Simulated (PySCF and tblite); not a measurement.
The numbers below are computed, except where a source is named.
5 regioisomers of C11H8S:

```
isomer                                                                         SMILES
     A  [CH:1]#[C:2][c:3]1[cH:4][c:5]2[cH:6][c:7]([CH3:8])[cH:9][cH:10][c:11]2[s:12]1
     B  [CH:1]#[C:2][c:3]1[cH:4][c:5]2[c:6]([CH3:7])[cH:8][cH:9][cH:10][c:11]2[s:12]1
     C  [CH:1]#[C:2][c:3]1[cH:4][s:5][c:6]2[cH:7][c:8]([CH3:9])[cH:10][cH:11][c:12]12
     D  [CH:1]#[C:2][c:3]1[c:4]([CH3:5])[cH:6][cH:7][c:8]2[s:9][cH:10][cH:11][c:12]12
     E    [CH:1]#[C:2][c:3]1[cH:4][cH:5][c:6]2[cH:7][cH:8][s:9][c:10]2[c:11]1[CH3:12]
```

Each isomer is a Boltzmann average at 298.15 K over at most 2 conformers: GFN2-xTB geometries, energies B3LYP/def2-SVP (IEF-PCM, dimethylsulfoxide) (D3(BJ) added where defined), GIAO shieldings WP04/pcSseg-1 (IEF-PCM, dimethylsulfoxide), GFN2-xTB thermal terms. Programs: PySCF with density fitting and tblite.

Q: What shifts does each isomer give (ppm)?

A: 
A: ¹H (against TMS): 7.84 (H10, 1H), 7.80 (H6, 1H), 7.69 (H4, 1H), 7.49 (H9, 1H), 3.61 (H1, 1H), 2.60 (H8, 3H). ¹³C (against TMS): 150.2 (C11), 145.0 (C5), 143.8 (C7), 140.0 (C4), 134.0 (C9), 132.4 (C3), 130.4 (C6), 128.5 (C10), 90.7 (C1), 77.5 (C2), 24.9 (C8).

B: ¹H (against TMS): 7.82 (H4, 1H), 7.75 (H10, 1H), 7.48 (H9, 1H), 7.39 (H8, 1H), 3.62 (H1, 1H), 2.77 (H7, 3H). ¹³C (against TMS): 153.1 (C11), 144.1 (C5), 142.9 (C6), 138.8 (C4), 132.5 (C9), 131.8 (C3), 131.7 (C8), 126.6 (C10), 90.7 (C1), 77.6 (C2), 24.0 (C7).

C: ¹H (against TMS): 8.07 (H11, 1H), 7.83 (H7, 1H), 7.73 (H4, 1H), 7.54 (H10, 1H), 3.23 (H1, 1H), 2.64 (H9, 3H). ¹³C (against TMS): 151.3 (C6), 147.5 (C4), 144.0 (C8), 143.7 (C12), 132.8 (C10), 129.5 (C7), 128.7 (C11), 120.8 (C3), 84.5 (C1), 76.9 (C2), 25.1 (C9).

D: ¹H (against TMS): 7.94 (H7, 1H), 7.69 (H11, 1H), 7.53 (H10, 1H), 7.44 (H6, 1H), 3.67 (H1, 1H), 2.72 (H5, 3H). ¹³C (against TMS): 149.5 (C8), 149.1 (C12), 148.8 (C4), 141.3 (C10), 131.3 (C6), 130.5 (C7), 129.0 (C11), 120.4 (C3), 91.9 (C1), 81.1 (C2), 25.3 (C5).

E: ¹H (against TMS): 7.86 (H5, 1H), 7.70 (H4, 1H), 7.56 (H8, 1H), 7.46 (H7, 1H), 3.37 (H1, 1H), 2.87 (H12, 3H). ¹³C (against TMS): 152.1 (C10), 146.3 (C11), 146.2 (C6), 141.3 (C8), 136.6 (C4), 130.9 (C7), 127.6 (C5), 120.7 (C3), 87.3 (C1), 83.1 (C2), 24.5 (C12).

Shifts are unscaled: against experiment ¹³C can be off by 15 ppm or more and ¹H by 0.8 ppm. At least one structure keeps an imaginary mode at the tight-binding level.

Time and hardware: the run behind this (20 atoms in its input) needed 16 min of wall time on one thread of Arm Neoverse N1, with a peak memory of 1.4 GiB. The host was shared with other jobs, which can slow a run.
